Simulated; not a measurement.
RuCp(CO)2(vinyl) (C9H8O2Ru). Charge 0, multiplicity 1. Geometry PBE0-D4/def2-SVP, basis def2-TZVP.

```json
{"run": "A", "HOMO (eV)": "-6.52", "LUMO (eV)": "-0.78"}
{"run": "B", "HOMO (eV)": "-5.62", "LUMO (eV)": "-1.61"}
{"run": "C", "HOMO (eV)": "-5.45", "LUMO (eV)": "-1.79"}
{"run": "D", "HOMO (eV)": "-5.29", "LUMO (eV)": "-1.66"}
```

In the def2 sets Ru takes a core potential; there is no spin–orbit coupling.

The runs used BLYP, PBE, PBE0, r2SCAN. Estimate which is which.

A PBE0 (25 % exact exchange); B r2SCAN (0 % exact exchange); C PBE (0 % exact exchange); D BLYP (0 % exact exchange). Exact exchange lowers occupied and raises empty levels; among semilocal functionals meta-GGAs tend to open the gap a little, and such runs are hard to tell apart. The gap grows from 3.63 eV (BLYP) to 5.74 eV (PBE0).

Cost: 4 timed runs behind this (inputs of 20 atoms) needed 11 to 33 s of wall time each, on 4 threads of Arm Neoverse V1. Among them: PBE0-D4/def2-TZVP single point, 33 s. The hosts were shared, and the program was a development build.
